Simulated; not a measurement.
Geometry (Å), basis def2-TZVP:
```xyz
6

C      0.65988     0.10845    -0.18979
C     -0.62921    -0.10358     0.16420
O     -1.69837     0.21082    -0.43009
H      0.92584     0.61663    -1.10708
H      1.47996    -0.22457     0.43518
H     -0.73951    -0.65269     1.15778
```

Output of a run of the program:

```
Functional definition: B3LYP
integrals: 0.02 GiB planned
643 factors; their error is unknown
mean field: 0.28 GiB planned
mean field evaluation 1: about -4168.4628 eV, gradient 3.6e1 eV
mean field evaluation 2: about -4165.2216 eV, gradient 4.8e1 eV
mean field evaluation 4: about -4171.4565 eV, gradient 4.2e0 eV
mean field evaluation 8: about -4171.4821 eV, gradient 3.7e-1 eV
mean field -4171.48231228 eV, -153.2991474441 hartree, gradient 3.1e-5 eV, S^2 0.000000; 0 other end points of the search recorded, 0 dependent functions left out
the calculation of the forces begins
reference -4171.48251183 eV, -153.2991547772 hartree; 12, 12 occupied and 99, 99 virtual orbitals, 643 factors
relax step   1: F+E_penalty+E_count = -4171.60773074 eV  Δ(F+E_penalty+E_count) = +0.000e0 eV  max|allowed force component| = 1.226e0 eV/Å  Δτ_max = 0.0000 Å  (26 SCF iters, accepted)
these checks for a lower state are left out or cut short: starts, cluster_reference, orbital_swaps, neighbouring_geometries, increment
integrals: 0.02 GiB planned
643 factors; their error is unknown
mean field: 0.28 GiB planned
mean field evaluation 16: about -4171.4991 eV, gradient 1.4e0 eV
mean field -4171.49927776 eV, -153.2997709139 hartree, gradient 8.6e-6 eV, S^2 0.000000; 0 other end points of the search recorded, 0 dependent functions left out
the calculation of the forces begins
reference -4171.49947726 eV, -153.2997782454 hartree; 12, 12 occupied and 99, 99 virtual orbitals, 643 factors
relax step   2: F+E_penalty+E_count = -4171.62446860 eV  Δ(F+E_penalty+E_count) = -1.674e-2 eV  max|allowed force component| = 4.668e-1 eV/Å  Δτ_max = 0.0122 Å  (32 SCF iters, accepted)
these checks for a lower state are left out or cut short: starts, cluster_reference, orbital_swaps, neighbouring_geometries, increment
integrals: 0.02 GiB planned
643 factors; their error is unknown
mean field: 0.28 GiB planned
mean field -4171.50228179 eV, -153.2998813101 hartree, gradient 8.9e-6 eV, S^2 0.000000; 0 other end points of the search recorded, 0 dependent functions left out
the calculation of the forces begins
reference -4171.50248112 eV, -153.2998886354 hartree; 12, 12 occupied and 99, 99 virtual orbitals, 643 factors
relax step   3: F+E_penalty+E_count = -4171.62740584 eV  Δ(F+E_penalty+E_count) = -2.937e-3 eV  max|allowed force component| = 7.828e-2 eV/Å  Δτ_max = 0.0078 Å  (32 SCF iters, accepted)
these checks for a lower state are left out or cut short: starts, cluster_reference, orbital_swaps, neighbouring_geometries, increment
integrals: 0.02 GiB planned
643 factors; their error is unknown
mean field: 0.28 GiB planned
mean field evaluation 32: about -4171.5022 eV, gradient 3.7e-1 eV
mean field -4171.50241789 eV, -153.2998863115 hartree, gradient 8.9e-6 eV, S^2 0.000000; 0 other end points of the search recorded, 0 dependent functions left out
the calculation of the forces begins
reference -4171.50261710 eV, -153.2998936323 hartree; 12, 12 occupied and 99, 99 virtual orbitals, 643 factors
relax step   4: F+E_penalty+E_count = -4171.62756957 eV  Δ(F+E_penalty+E_count) = -1.637e-4 eV  max|allowed force component| = 4.039e-2 eV/Å  Δτ_max = 0.0076 Å  (33 SCF iters, accepted)
these checks for a lower state are left out or cut short: starts, cluster_reference, orbital_swaps, neighbouring_geometries, increment
integrals: 0.02 GiB planned
643 factors; their error is unknown
mean field: 0.28 GiB planned
mean field -4171.50257920 eV, -153.2998922395 hartree, gradient 9.0e-6 eV, S^2 0.000000; 0 other end points of the search recorded, 0 dependent functions left out
the calculation of the forces begins
reference -4171.50277848 eV, -153.2998995629 hartree; 12, 12 occupied and 99, 99 virtual orbitals, 643 factors
relax step   5: F+E_penalty+E_count = -4171.62772312 eV  Δ(F+E_penalty+E_count) = -1.535e-4 eV  max|allowed force component| = 1.036e-2 eV/Å  Δτ_max = 0.0031 Å  (33 SCF iters, accepted)
these checks for a lower state are left out or cut short: starts, cluster_reference, orbital_swaps, neighbouring_geometries, increment
integrals: 0.02 GiB planned
643 factors; their error is unknown
mean field: 0.28 GiB planned
mean field -4171.50258465 eV, -153.2998924399 hartree, gradient 9.0e-6 eV, S^2 0.000000; 0 other end points of the search recorded, 0 dependent functions left out
the calculation of the forces begins
reference -4171.50278392 eV, -153.2998997629 hartree; 12, 12 occupied and 99, 99 virtual orbitals, 643 factors
relax step   6: F+E_penalty+E_count = -4171.62772986 eV  Δ(F+E_penalty+E_count) = -6.740e-6 eV  max|allowed force component| = 1.347e-3 eV/Å  Δτ_max = 0.0008 Å  (32 SCF iters, accepted)
integrals: 0.02 GiB planned
643 factors; their error is unknown
mean field: 0.28 GiB planned
mean field evaluation 64: about -4171.5062 eV, gradient 3.2e-2 eV
mean field -4171.50258465 eV, -153.2998924399 hartree, gradient 9.0e-6 eV, S^2 0.000000; 1 other end points of the search recorded, 0 dependent functions left out
the calculation of the forces begins
reference -4171.50278392 eV, -153.2998997629 hartree; 12, 12 occupied and 99, 99 virtual orbitals, 643 factors
Total energy: -4171.62792913 eV, -153.3044987645 hartree
Atom 0 at     0.674759     0.110968    -0.194102 Å, force     0.000592    -0.000142     0.000318 eV/Å
Atom 1 at    -0.639635    -0.103735     0.164684 Å, force    -0.001347     0.000221    -0.000514 eV/Å
Atom 2 at    -1.714476     0.205747    -0.422415 Å, force     0.000938    -0.000283     0.000556 eV/Å
Atom 3 at     0.932790     0.622962    -1.117399 Å, force     0.000206     0.000155    -0.000278 eV/Å
Atom 4 at     1.477574    -0.233336     0.449819 Å, force    -0.000144     0.000163    -0.000317 eV/Å
Atom 5 at    -0.732432    -0.647537     1.149613 Å, force    -0.000244    -0.000114     0.000234 eV/Å
Dipole moment:     0.220498    -0.086387     0.162014 e Å
```

Task: Write an input that produces this run.

Result: One answer among several that fit: 
Input:
```yaml
crystal:
  periodic: [false, false, false]
  atoms:
    - {symbol: C, position_ang: [0.65988405, 0.10845178, -0.18978942]}
    - {symbol: C, position_ang: [-0.62921347, -0.10357661, 0.16420096]}
    - {symbol: O, position_ang: [-1.69837300, 0.21082036, -0.43009332]}
    - {symbol: H, position_ang: [0.92583851, 0.61663375, -1.10708413]}
    - {symbol: H, position_ang: [1.47995571, -0.22457386, 0.43518434]}
    - {symbol: H, position_ang: [-0.73951159, -0.65268655, 1.15778210]}
basis:
  gaussian:
    orbitals: def2-TZVP
hamiltonian:
  xc: b3lyp
  dispersion: d3bj
total_charge: -1
relax: {f_tol: 0.002, max_steps: 150}
```
